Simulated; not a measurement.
The aim was a calculation of F4Sn, charge -1, doublet, geometry from GFN2-xTB (such geometries of metal compounds can be far from the true shape) (a state made from the parent by changing its charge; the spin is typed, not shown lowest) (core potentials on Sn) (a gas-phase anion, which may not be bound at this level) with HF/def2-SVP run with an electronic-structure code.

Input for the program:
Input:
```yaml
crystal:
  periodic: [false, false, false]
  atoms:
    - {symbol: F, position_ang: [-1.14349714, -1.78303274, -0.87539354]}
    - {symbol: Sn, position_ang: [0.00000000, 0.00000000, 0.00000000]}
    - {symbol: F, position_ang: [-1.36890091, 1.83770533, 0.04532888]}
    - {symbol: F, position_ang: [0.67888066, -0.49971285, 2.13131729]}
    - {symbol: F, position_ang: [1.83351739, 0.44504026, -1.30125264]}
basis:
  gaussian:
    orbitals: def2-SVP
hamiltonian:
  xc: hf
total_charge: -1
magnetization: {spin_polarized: true, initial_magnetization: 1}
accuracy: tight
```

What the program printed (banner, timings and long lists left out):

```
Error: YAML parse error: error: line 16 column 1: unknown variant `tight`, expected one of low, medium, high
  --> <input>:16:1
   |
14 | total_charge: -1
15 | magnetization: {spin_polarized: true, initial_magnetization: 1}
16 | accuracy: tight
   | ^ unknown variant `tight`, expected one of low, medium, high
```

Why isn't this the intended calculation, and what should change?

accuracy has a value that isn't offered. The program stops before any SCF cycle: `Error: YAML parse error: error: line 16 column 1: unknown variant 'tight', expected one of low, medium, high`. Mend: low, medium or high.
```diff
 magnetization: {spin_polarized: true, initial_magnetization: 1}
-accuracy: tight
```
The mended run converges to -610.81337 Eh.
